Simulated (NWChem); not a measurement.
```tsv
	SMILES	formula	geometry optimised at
A	[Br][Al]([Br])[Br]	AlBr3	B3LYP/6-31G* (spherical d)
B	c1ccc2cccc-2cc1	C10H8	PBE-D3(BJ)/def2-SVP
C	[I][AlH][I]	AlHI2	PBE0/def2-SVP
D	[O]=[Nb]([OH])([F])[F]	NbHO2F2	PBE0/def2-SVP
```

### Question
Rank by dipole moment, lowest first, as NWChem gives it at PBE0/def2-TZVP; def2 core potentials past Kr. Flexible species stand in one conformer each, which need not be the lowest.

### Answer
A (0.00 D), C (0.53 D), B (1.07 D), D (2.53 D)
